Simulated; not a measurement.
`C[SiH](F)S[SiH](O)O` + `N[SiH](Cl)Cl` → `O[SiH](O)N[SiH](Cl)Cl` + `C[SiH](F)S`  (ligand exchange at the Si–S bond)

Isolated molecules relaxed with PBE0-D4/def2-TZVP; ΔE leaves out vibrations. CCSD(T)/CBS adds triple-zeta CCSD(T) − MP2 to the extrapolated MP2 energy (def2 sets, frozen cores). DFT in def2-TZVPP. Each species was taken in one conformer, which may not be the lowest.

CCSD(T)/CBS gives -0.1 kcal/mol.

**Question.** Another level gave +0.3 kcal/mol. Which?
A. ωB97X-V/def2-TZVPP
B. CCSD(T)/def2-TZVPP
C. PBE-D4/def2-TZVPP
D. PBE0-D4/def2-TZVPP

**Answer.** A. ωB97X-V 0.3, CCSD(T)/def2-TZVPP -1.0, PBE-D4 2.9, PBE0-D4 1.8 kcal/mol.

Largest T1 diagnostic among the species: 0.012.

From PBE to PBE0 (25 % exact exchange), in def2-TZVPP and without D4, ΔE moves by −1.0 kcal/mol. In def2-TZVPP, CCSD(T) changes the Hartree–Fock value by +2.0 kcal/mol (the triples alone add +0.7 kcal/mol) and MP2 changes it by +3.0 kcal/mol.

CCSD(T)/CBS has its own doubt, a few kJ/mol and more with outer-core shells, so smaller differences from it don't rank the levels.

Wall times of runs on species here: PBE0-D4/def2-TZVP vibrational analysis (2 runs), 81 to 90 s each. They ran on 2 threads of AMD EPYC 7R13 (where recorded). Some shared hosts; development build.
